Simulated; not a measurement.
The numbers below are computed, except where a source is named.
Q: U V, configuration [Rn] 5f2 (the NIST ground configuration). Code: a radial shooting solver on a logarithmic mesh with Libxc functionals. Model: non-relativistic Kohn-Sham, PBE, spin-polarised, spherical densities, point nucleus; open shells are filled with parallel spins first (spin-orbit coupling, left out, can overturn this in heavy ions); relativity is left out, which matters for an element this heavy. Some entries of the table are withheld. Estimate them.

| orbital | occ. | eigenvalue (hartree) | <r> (bohr) | <1/r> (bohr^-1) |
|---|---|---|---|---|
| 1s down | 1 | -3693.001 | 0.01644 | 91.44 |
| 1s up | 1 | -3693.001 | 0.01644 | 91.44 |
| 2s up | 1 | -641.5256 | 0.06880 | 21.68 |
| 2s down | 1 | -641.5250 | 0.06880 | 21.68 |
| 2p up | 3 | -620.6905 | 0.05801 | 21.73 |
| 2p down | 3 | -620.6902 | 0.05801 | 21.73 |
| 3s up | 1 | -162.6501 | 0.1713 | 8.535 |
| 3s down | 1 | -162.6394 | 0.1713 | 8.535 |
| 3p up | 3 | -152.4663 | 0.1625 | 8.500 |
| 3p down | 3 | -152.4565 | 0.1625 | 8.500 |
| 3d up | 5 | -133.4438 | 0.1408 | 8.450 |
| 3d down | 5 | -133.4367 | 0.1408 | 8.450 |
| 4s up | 1 | -42.03278 | 0.3657 | 3.863 |
| 4s down | 1 | -42.02889 | 0.3657 | 3.863 |
| 4p up | 3 | -37.33730 | 0.3651 | 3.786 |
| 4p down | 3 | -37.33312 | 0.3651 | 3.786 |
| 4d up | 5 | -28.58702 | 0.3615 | 3.635 |
| 4d down | 5 | -28.58188 | 0.3614 | 3.635 |
| 4f up | 7 | -16.47624 | 0.3486 | 3.397 |
| 4f down | 7 | -16.46790 | 0.3486 | 3.397 |
| 5s up | 1 | -10.28696 | 0.7556 | 1.790 |
| 5s down | 1 | -10.24716 | 0.7547 | 1.793 |
| 5p up | 3 | -8.47339 | 0.7878 | 1.702 |
| 5p down | 3 | -8.43085 | 0.7867 | 1.705 |
| 5d up | 5 | (1) | 0.8751 | 1.504 |
| 5d down | 5 | (2) | 0.8740 | 1.507 |
| 6s up | 1 | -2.62407 | 1.627 | 0.7943 |
| 6s down | 1 | -2.58946 | 1.636 | 0.7886 |
| 6p up | 3 | (3) | 1.787 | (4) |
| 6p down | 3 | (5) | 1.799 | (6) |
| 5f up | 2 | -1.74106 | 1.216 | 1.067 |
| 5f down | 0 | -1.69235 | 1.224 | 1.063 |

A: 
(1) 5d up eigenvalue (hartree): -5.30660
(2) 5d down eigenvalue (hartree): -5.25879
(3) 6p up eigenvalue (hartree): -2.08277
(4) 6p up <1/r> (bohr^-1): 0.7183
(5) 6p down eigenvalue (hartree): -2.05466
(6) 6p down <1/r> (bohr^-1): 0.7121

The calculation behind this took 0.28 s on one thread (processor not recorded).
